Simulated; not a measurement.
Reactions of C2H6OSeSi, SMILES `O[SiH2]C=C[SeH]`.

Isolated molecules relaxed with PBE0-D4/def2-TZVP; ΔE leaves out vibrations. CBS: MP2 limit from def2 TZ/QZ plus the TZ coupled-cluster correction, frozen cores. This one scheme is used for every species. Double bonds are as drawn, so ΔE can hold a change between cis and trans. Functionals use def2-TZVPP. For Ga, Ge, Se outer-core shells are correlated without core-valence functions, which leaves a few kJ/mol of doubt a bond. Scalar relativity is left out up to krypton. One conformer a species, not always the lowest.

```tsv
reaction	CCSD(T)/CBS(def2) (kcal/mol)
`O[SiH2]/C=C/[SeH]` + `O[SiH2]F` → `O[SiH2]/C=C\[SiH](O)F` + H₂Se	?
`O[SiH2]/C=C/[SeH]` → `CC1(O)[SiH2][Se]1`	18.6
`O[SiH2]/C=C/[SeH]` + `OC1CC1` → `OC1([SeH])CC1` + `C=C[SiH2]O`	0.0
`O[SiH2]/C=C/[SeH]` + `CO[SiH2][GeH3]` → `O[SiH2][SiH2][GeH3]` + `CO/C=C\[SeH]`	?
`O[SiH2]/C=C/[SeH]` + `O[SiH2][SiH2]O` → `O[SiH2][SiH2][SeH]` + `O/C=C/[SiH2]O`	6.4
`O[SiH2]/C=C/[SeH]` + `[NH2][GaH2]` → `[NH2][GaH][SeH]` + `C=C[SiH2]O`	-33.6
`O[SiH2]/C=C/[SeH]` + CH₃OH → `OC[SeH]` + `C=C[SiH2]O`	1.2
`O[SiH2]/C=C/[SeH]` → `C[SiH2][Se]C=O`	2.3
`O[SiH2]/C=C/[SeH]` + `C[O][GeH]([F])[Cl]` → `C[O][Ge]([F])([Cl])[SeH]` + `C=C[SiH2]O`	?
`O[SiH2]/C=C/[SeH]` + `ClC1CO1` → `[SeH]C1CO1` + `O[SiH2]/C=C/Cl`	2.7
```

Question: Fill in the missing values. (An estimate is asked.)

Answer: The calculation gave: `O[SiH2]/C=C/[SeH]` + `O[SiH2]F` → `O[SiH2]/C=C\[SiH](O)F` + H₂Se: -11.5 kcal/mol; `O[SiH2]/C=C/[SeH]` + `CO[SiH2][GeH3]` → `O[SiH2][SiH2][GeH3]` + `CO/C=C\[SeH]`: +34.6 kcal/mol; `O[SiH2]/C=C/[SeH]` + `C[O][GeH]([F])[Cl]` → `C[O][Ge]([F])([Cl])[SeH]` + `C=C[SiH2]O`: -23.1 kcal/mol.

Largest T1 diagnostic: 0.014, for `[NH2][GaH2]`.

Wall times of runs on species here (3 to 14 atoms): PBE0-D4/def2-TZVPP single point (24 runs), 0.45 to 7 s each on 2 to 4 threads, plus one NVIDIA H100 GPU for 2 of the runs; CCSD(T)/def2-TZVPP single point (24 runs), 1.4 s to 8.7 min each on 2 to 4 threads, plus one NVIDIA H100 GPU for 2 of the runs. They ran on various AMD EPYC, Arm Neoverse and Intel Xeon processors (where recorded). Some hosts and some GPUs were shared, and the program was a development build.
